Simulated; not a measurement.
The numbers below are computed, except where a source is named.
Question: Code: a radial shooting solver on a logarithmic mesh with Libxc functionals. Model: non-relativistic Kohn-Sham, PBE, spin-unpolarised, spherical densities, point nucleus. Response by self-consistent Sternheimer equations with the Hartree and adiabatic LDA kernel. Estimate the static dipole polarisabilities of Ar+ ([Ne] 3s2 3p5) and P+ ([Ne] 3s2 3p2) and the C6 coefficients of the three pairs.

Answer: alpha = 7.084 and 14.78 bohr^3; C6 = 31.96 (Ar+-Ar+), 47.55 (Ar+-P+), 76.70 (P+-P+) hartree bohr^6.

Of two timed runs behind this, the shorter needed 0.47 s of wall time and the longer 5.4 s, on one thread (processor not recorded).
